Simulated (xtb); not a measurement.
xtb input (GFN1-xTB):

```bash
xtb mol.xyz --gfn 1 --sp --chrg 0 --uhf 1
```
mol.xyz:
```
2

Sn    -0.00000000    -0.00000000    -0.03502570
H      0.00000000     0.00000000     1.75128499
```

Output:

```
-----------------------------------------------------------
     |                   =====================                   |
     |                           x T B                           |
     |                   =====================                   |
     |                         S. Grimme                         |
     |          Mulliken Center for Theoretical Chemistry        |
     |                    University of Bonn                     |
      -----------------------------------------------------------

   xtb is free software: you can redistribute it and/or modify it under
   the terms of the GNU Lesser General Public License as published by
   the Free Software Foundation, either version 3 of the License, or
   (at your option) any later version.

   xtb is distributed in the hope that it will be useful,
   but WITHOUT ANY WARRANTY; without even the implied warranty of
   MERCHANTABILITY or FITNESS FOR A PARTICULAR PURPOSE.  See the
   GNU Lesser General Public License for more details.

   Cite this work as:
   * C. Bannwarth, E. Caldeweyher, S. Ehlert, A. Hansen, P. Pracht,
     J. Seibert, S. Spicher, S. Grimme, WIREs Comput. Mol. Sci., 2020, 11,
     e01493. DOI: 10.1002/wcms.1493

   for GFN2-xTB:
   * C. Bannwarth, S. Ehlert and S. Grimme., J. Chem. Theory Comput., 2019,
     15, 1652-1671. DOI: 10.1021/acs.jctc.8b01176
   for GFN1-xTB:
   * S. Grimme, C. Bannwarth, P. Shushkov, J. Chem. Theory Comput., 2017,
     13, 1989-2009. DOI: 10.1021/acs.jctc.7b00118
   for GFN0-xTB:
   * P. Pracht, E. Caldeweyher, S. Ehlert, S. Grimme, ChemRxiv, 2019, preprint.
     DOI: 10.26434/chemrxiv.8326202.v1
   for GFN-FF:
   * S. Spicher and S. Grimme, Angew. Chem. Int. Ed., 2020, 59, 15665-15673.
     DOI: 10.1002/anie.202004239

   for ALPB and GBSA implicit solvation:
   * S. Ehlert, M. Stahn, S. Spicher, S. Grimme, J. Chem. Theory Comput.,
     2021, 17, 4250-4261. DOI: 10.1021/acs.jctc.1c00471

   for ddCOSMO and CPCM-X implicit solvation:
   * M. Stahn, S. Ehlert, S. Grimme, J. Phys. Chem. A,
     2023, XX, XXXX-XXXX. DOI: 10.1021/acs.jpca.3c04382

   for DFT-D4:
   * E. Caldeweyher, C. Bannwarth and S. Grimme, J. Chem. Phys., 2017,
     147, 034112. DOI: 10.1063/1.4993215
   * E. Caldeweyher, S. Ehlert, A. Hansen, H. Neugebauer, S. Spicher,
     C. Bannwarth and S. Grimme, J. Chem. Phys., 2019, 150, 154122.
     DOI: 10.1063/1.5090222
   * E. Caldeweyher, J.-M. Mewes, S. Ehlert and S. Grimme, Phys. Chem. Chem. Phys.
     2020, 22, 8499-8512. DOI: 10.1039/D0CP00502A

   for sTDA-xTB:
   * S. Grimme and C. Bannwarth, J. Chem. Phys., 2016, 145, 054103.
     DOI: 10.1063/1.4959605

   in the mass-spec context:
   * V. Asgeirsson, C. Bauer and S. Grimme, Chem. Sci., 2017, 8, 4879.
     DOI: 10.1039/c7sc00601b
   * J. Koopman and S. Grimme, ACS Omega 2019, 4, 12, 15120-15133.
     DOI: 10.1021/acsomega.9b02011

   for metadynamics refer to:
   * S. Grimme, J. Chem. Theory Comput., 2019, 155, 2847-2862
     DOI: 10.1021/acs.jctc.9b00143

   for SPH calculations refer to:
   * S. Spicher and S. Grimme, J. Chem. Theory Comput., 2021, 17, 1701-1714
     DOI: 10.1021/acs.jctc.0c01306

   for ONIOM refer to:
   * C. Plett, A. Katbashev, S. Ehlert, S. Grimme, M. Bursch,
     Phys. Chem. Chem. Phys., 2023, 25, 17860-17868. DOI: 10.1039/D3CP02178E

   for DIPRO refer to:
   * J. Kohn, N. Gildemeister, S. Grimme, D. Fazzi, A. Hansen,
     J. Chem. Phys., 2023, just accepted.

   for PTB refer to:
   * S. Grimme, M. Mueller, A. Hansen, J. Chem. Phys., 2023, 158, 124111.
     DOI: 10.1063/5.0137838

   with help from (in alphabetical order)
   P. Atkinson, C. Bannwarth, F. Bohle, G. Brandenburg, E. Caldeweyher
   M. Checinski, S. Dohm, S. Ehlert, S. Ehrlich, I. Gerasimov, C. Hölzer
   A. Katbashev, J. Kohn, J. Koopman, C. Lavigne, S. Lehtola, F. März, M. Müller,
   F. Musil, H. Neugebauer, J. Pisarek, C. Plett, P. Pracht, F. Pultar,
   J. Seibert, P. Shushkov, S. Spicher, M. Stahn, M. Steiner, T. Strunk,
   J. Stückrath, T. Rose, and J. Unsleber

   ID    Z sym.   atoms
    1   50 Sn     1
    2    1 H      2

           -------------------------------------------------
          |                Calculation Setup                |
           -------------------------------------------------

           -------------------------------------------------
          |                 G F N 1 - x T B                 |
           -------------------------------------------------

        Reference                      10.1021/acs.jctc.7b00118
      * Hamiltonian:
        H0-scaling (s, p, d)           1.850000    2.250000    2.000000
        zeta-weighting                 0.000000
      * Dispersion:
        s8                             2.400000
        a1                             0.630000
        a2                             5.000000
        s9                             0.000000
      * Repulsion:
        kExp                           1.500000
        rExp                           1.000000
      * Coulomb:
        alpha                          2.000000
        third order                    atomic
        anisotropic                    false
      * Halogen bond correction:
        rad-scale                      1.300000
        damping                        0.440000

          ...................................................
          :                      SETUP                      :
          :.................................................:
          :  # basis functions                  12          :
          :  # atomic orbitals                  11          :
          :  # shells                            5          :
          :  # electrons                         5          :
          :  # halogen bonds                     0          :
          :  max. iterations                   250          :
          :  Hamiltonian                  GFN1-xTB          :
          :  restarted?                      false          :
          :  GBSA solvation                  false          :
          :  PC potential                    false          :
          :  electronic temp.          300.0000000     K    :
          :  accuracy                    1.0000000          :
          :  -> integral cutoff          0.2500000E+02      :
          :  -> integral neglect         0.1000000E-07      :
          :  -> SCF convergence          0.1000000E-05 Eh   :
          :  -> wf. convergence          0.2000000E-04 e    :
          :  Broyden damping             0.4000000          :
          :  net charge                          0          :
          :  unpaired electrons                  1          :
          ...................................................

 iter      E             dE          RMSdq      gap      omega  full diag
   1     -2.9414344 -0.294143E+01  0.153E+00    0.00       0.0  T
   2     -2.9424706 -0.103624E-02  0.536E-01    0.00       1.0  T
   3     -2.9425414 -0.707300E-04  0.104E-01    0.00       1.0  T
   4     -2.9425424 -0.107821E-05  0.160E-03    0.00      44.1  T
   5     -2.9425424 -0.549072E-11  0.997E-05    0.00     709.4  T
   6     -2.9425424 -0.776268E-12  0.114E-06    0.00   61757.8  T

   *** convergence criteria satisfied after 6 iterations ***

         #    Occupation            Energy/Eh            Energy/eV
      -------------------------------------------------------------
         1        2.0000           -0.9057062             -24.6455
         2        2.0000           -0.4270951             -11.6218
         3        0.5000           -0.2875011              -7.8233 (HOMO)
         4        0.5000           -0.2875011              -7.8233 (LUMO)
         5                         -0.1603575              -4.3636
         6                         -0.0801307              -2.1805
         7                         -0.0801307              -2.1805
         8                         -0.0801307              -2.1805
       ...                                ...                  ...
        11                          0.5694648              15.4959
      -------------------------------------------------------------
                  HL-Gap            0.0000000 Eh            0.0000 eV
             Fermi-level           -0.3223996 Eh           -8.7729 eV

 SCC (total)                   0 d,  0 h,  0 min,  0.002 sec
 SCC setup                      ...        0 min,  0.000 sec (  6.644%)
 Dispersion                     ...        0 min,  0.000 sec (  3.233%)
 classical contributions        ...        0 min,  0.000 sec (  1.313%)
 integral evaluation            ...        0 min,  0.000 sec ( 19.842%)
 iterations                     ...        0 min,  0.001 sec ( 48.434%)
 molecular gradient             ...        0 min,  0.000 sec ( 11.614%)
 printout                       ...        0 min,  0.000 sec (  8.309%)

         :::::::::::::::::::::::::::::::::::::::::::::::::::::
         ::                     SUMMARY                     ::
         :::::::::::::::::::::::::::::::::::::::::::::::::::::
         :: total energy              -2.940992177131 Eh    ::
         :: gradient norm              0.005299412472 Eh/a0 ::
         :: HOMO-LUMO gap              0.000000000000 eV    ::
         ::.................................................::
         :: SCC energy                -2.942542442083 Eh    ::
         :: -> electrostatic           0.001762214055 Eh    ::
         :: repulsion energy           0.001720071481 Eh    ::
         :: dispersion energy         -0.000169806529 Eh    ::
         :: halogen bond corr.         0.000000000000 Eh    ::
         :: add. restraining           0.000000000000 Eh    ::
         :: total charge              -0.000000000000 e     ::
         :::::::::::::::::::::::::::::::::::::::::::::::::::::

           -------------------------------------------------
          |                Property Printout                |
           -------------------------------------------------

    * Orbital Energies and Occupations

         #    Occupation            Energy/Eh            Energy/eV
      -------------------------------------------------------------
         1        2.0000           -0.9057062             -24.6455
         2        2.0000           -0.4270951             -11.6218
         3        0.5000           -0.2875011              -7.8233 (HOMO)
         4        0.5000           -0.2875011              -7.8233 (LUMO)
         5                         -0.1603575              -4.3636
         6                         -0.0801307              -2.1805
         7                         -0.0801307              -2.1805
         8                         -0.0801307              -2.1805
         9                         -0.0801307              -2.1805
        10                         -0.0313450              -0.8529
        11                          0.5694648              15.4959
      -------------------------------------------------------------
                  HL-Gap            0.0000000 Eh            0.0000 eV
             Fermi-level           -0.3223996 Eh           -8.7729 eV

  Mulliken/CM5 charges         n(s)   n(p)   n(d)
     1Sn    0.10736  0.06925   1.988  1.863  0.041
     2H    -0.10736 -0.06925   1.107  0.000  0.000

Wiberg/Mayer (AO) data.
largest (>0.10) Wiberg bond orders for each atom

 ---------------------------------------------------------------------------
     #   Z sym  total        # sym  WBO       # sym  WBO       # sym  WBO
 ---------------------------------------------------------------------------
     1  50 Sn   0.989 --     2 H    0.989
     2   1 H    0.989 --     1 Sn   0.989
 ---------------------------------------------------------------------------

Topologies differ in total number of bonds
Writing topology from bond orders to xtbtopo.mol

 dipole moment from electron density (au)
     X       Y       Z
   0.0000   0.0000  -0.8126  total (Debye):    2.065
Note: The following floating-point exceptions are signalling: IEEE_DENORMAL
normal termination of xtb

           -------------------------------------------------
          | TOTAL ENERGY               -2.940992177131 Eh   |
          | GRADIENT NORM               0.005299412472 Eh/α |
          | HOMO-LUMO GAP               0.000000000000 eV   |
           -------------------------------------------------

------------------------------------------------------------------------
------------------------------------------------------------------------
 total:
 SCF:
```
